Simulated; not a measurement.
Reactions of CH$_{7}$NO$_{2}$Si, SMILES `NC[SiH](O)O`.

Program: an electronic-structure code. Geometries: PBE0-D4/def2-TZVP. ΔE: electronic, gas phase. CCSD(T)/CBS adds triple-zeta CCSD(T) − MP2 to the extrapolated MP2 energy (def2 sets, frozen cores). This one scheme is used for every species. Functionals use def2-TZVPP. B3LYP here is the variant with VWN-RPA as its local correlation; programs differ in this. For Br outer-core shells are correlated without core-valence functions, which leaves a few kJ/mol of doubt a bond. Scalar relativity is left out up to krypton. One conformer a species, not always the lowest.

```csv
reaction,B3LYP-D4 (kcal/mol),B2PLYP (kcal/mol),MP2/CBS(def2) (kcal/mol),CCSD(T)/CBS(def2) (kcal/mol)
`NC[SiH](O)O` + `O[Si](O)(F)F` → `O[SiH](O)O[Si](O)(F)F` + CH₃NH₂,-36.3,-35.9,-35.5,-35.6
`NC[SiH](O)O` + `[OH][AlH2]` → `O[SiH](O)[O][AlH2]` + CH₃NH₂,-34.9,-35.7,-34.9,-34.8
`NC[SiH](O)O` + `CN[SiH3]` → `CN([SiH3])[SiH](O)O` + CH₃NH₂,-19.6,-19.1,-20.5,-19.9
`NC[SiH](O)O` + `C[SiH](O)O` → `C[SiH](O)O[SiH](O)O` + CH₃NH₂,-35.9,-35.6,-35.4,-35.4
`NC[SiH](O)O` + HCl → `O[SiH](O)CCl` + NH₃,-4.9,-4.9,-6.0,-5.2
`NC[SiH](O)O` + `C[SiH](F)S` → `C[SiH](F)S[SiH](O)O` + CH₃NH₂,-20.7,-19.8,-21.8,-20.4
`NC[SiH](O)O` + `[SiH3]S` → `NCS[SiH3]` + `O[SiH2]O`,10.8,10.8,10.3,11.0
`NC[SiH](O)O` + `C[SiH](F)S[SiH](O)O` → `O[SiH](O)S[SiH](O)O` + `C[SiH](F)CN`,0.0,0.2,0.1,0.2
`NC[SiH](O)O` + `CBr` → `NC[SiH](O)Br` + CH₃OH,10.2,11.7,11.1,10.9
`NC[SiH](O)O` + `O[SiH3]` → `O[SiH2]C[SiH](O)O` + NH₃,-27.5,-26.8,-30.0,-28.6
```

Largest T1 diagnostic: 0.012, for `[OH][AlH2]`.

Wall-clock times of runs on species here (2 to 15 atoms): PBE0-D4/def2-TZVPP single point (25 runs), 0.2 to 6.5 s each on 2 to 4 threads, plus one NVIDIA H100 GPU for 6 of the runs; PBE0-D4/def2-TZVP vibrational analysis (14 runs), 1.5 s to 2.8 min each on 2 to 4 threads. They ran on various AMD EPYC, Arm Neoverse and Intel Xeon processors (where recorded). Some hosts and some GPUs were shared with other jobs. The program was a development build.
